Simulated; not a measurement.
A nudged elastic band was laid between two geometries of H2 + H2O2Zn (7 atoms, charge 0, multiplicity 1).

All numbers below come from RKS B3LYP-D4/def2-SVP.

```
movable images  : 5
climbing image  : yes
spring          : 5.0 eV/Å²
optimiser       : quadratic models (default)
start path      : through a guess of the saddle point
force threshold : 0.05 eV/Å
iteration limit : 60
end points      : relaxed
```

Initial state:

```xyz
7
Properties=species:S:1:pos:R:3
Zn -0.510 -0.011 -0.167
O -0.268 0.321 1.567
H -0.507 -0.414 2.147
O -0.830 -0.197 -1.900
H -0.054 -0.456 -2.416
H 2.615 -0.813 1.818
H 1.932 -0.471 1.779
```

Final state:

```xyz
7
Properties=species:S:1:pos:R:3
Zn 1.347 -0.290 0.021
O -0.057 0.042 1.702
H -0.696 -0.044 0.948
O -0.332 -0.402 -0.716
H -0.499 -0.334 -1.661
H 2.862 -0.318 0.235
H -0.247 -0.694 2.299
```

Problem. What changes between the two ends?

Solution. Bonds broken: H6–H7. Bonds formed: Zn1–H6, O2–H7. H2 + H2O2Zn becomes H4O2Zn.

Problem. Give the energies along the band, and the barrier.

Solution. It converged. The highest image is number 2 of 0 to 6, 0.85 eV above the first end and 1.51 eV above the last; the last end lies 0.66 eV below the first. A vibrational analysis at the climbing image gives one clearly imaginary mode, 1172i cm⁻¹: a first-order saddle point. The orbitals stay closed-shell, which can raise the energy where a bond breaks towards radicals; this wasn't checked here.

| image | path coordinate (Å) | energy (eV) | H6–H7 (Å) | Zn1–H6 (Å) | O2–H7 (Å) |
| --- | --- | --- | --- | --- | --- |
| 0 | 0.00 | 0.00 | 0.77 | 3.79 | 2.35 |
| 1 | 1.09 | 0.04 | 0.77 | 2.98 | 2.19 |
| 2 | 2.18 | 0.85 | 1.01 | 1.91 | 1.29 |
| 3 | 3.08 | -0.19 | 1.94 | 1.57 | 0.98 |
| 4 | 3.98 | -0.38 | 2.74 | 1.55 | 0.97 |
| 5 | 4.89 | -0.52 | 3.32 | 1.54 | 0.97 |
| 6 | 5.79 | -0.66 | 3.75 | 1.53 | 0.97 |

Problem. What is the geometry of the highest image?

Solution. 
```xyz
7
Properties=species:S:1:pos:R:3
Zn 0.248 -0.207 -0.021
O 0.029 0.153 1.875
H -0.597 -0.318 2.446
O -0.497 -0.252 -1.648
H 0.129 -0.478 -2.348
H 1.873 -0.598 0.913
H 1.192 -0.342 1.611
```

Problem. What are the harmonic wavenumbers there?

Solution. 1172i, 142, 161, 215, 362, 536, 677, 711, 759, 806, 1308, 1655, 1909, 3792, 3837 cm⁻¹.

The run took 4.1 min on 1 thread of Arm Neoverse V2, with other jobs on the host, peak memory 0.15 GiB.
